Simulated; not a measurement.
All-electron atom: Tm II in [Kr] 4d10 4f13 5s2 5p4 6s1 5f2 (not the ground configuration). All-electron calculation, scalar-relativistic Kohn-Sham, exchange-only r2SCAN, spin-polarised, spherical densities, finite nucleus; open shells are filled with parallel spins first (spin-orbit coupling, left out, can overturn this in heavy ions); meta-GGA in the generalised Kohn-Sham scheme; Fermi nuclear charge, rms radius 5.2256 fm. Program: a radial shooting solver on a logarithmic mesh with Libxc functionals.

Normalised radial functions P(r) = r R(r), r in bohr:

```
   r/bohr * 5s down, o 5p up, + 4f down (the largest magnitude, 1.16, reaches the edge; | marks zero, & curves that meet)
 0.001925                             & *
 0.002673                             & *
 0.003711                             &  *
 0.005151                             &   *
  0.00715                             +o  *
 0.009926                             +o  *
  0.01367                             + o*
  0.01898                             + *o
  0.02634                            *+   o
  0.03657                         *   +    o
  0.05076                       *     +    o
  0.07047                        *    |+ o
  0.09705                           o * +
   0.1347                      o      |    + *
    0.187                      o      |       *  +
   0.2596                           * |o                +
   0.3604                *            |         o             +
   0.5003                     *       |        o                 +
    0.689                         o   |        *              +
   0.9564          o                  |                 +     *
    1.328      o                      |          +          *
    1.843              o              |     +     *
    2.559                       o     | +*
    3.523                            o*+
    4.891                             &
     6.79                             &
    9.426                             &
    13.08                             &
    18.16                             &
```

5s down: eigenvalue -75.426 eV, 4 radial nodes at r = 0.0241, 0.0957, 0.249, 0.590 bohr, <r> = 1.21 bohr, 90 % of the charge inside 1.74 bohr. 5p up: eigenvalue -51.459 eV, 3 radial nodes at r = 0.0862, 0.252, 0.635 bohr, <r> = 1.40 bohr, 90 % of the charge inside 2.04 bohr. 4f down: eigenvalue -25.202 eV, 0 radial nodes, <r> = 0.759 bohr, 90 % of the charge inside 1.30 bohr.

The run behind this took 0.25 s (wall time) on one thread (processor not recorded).
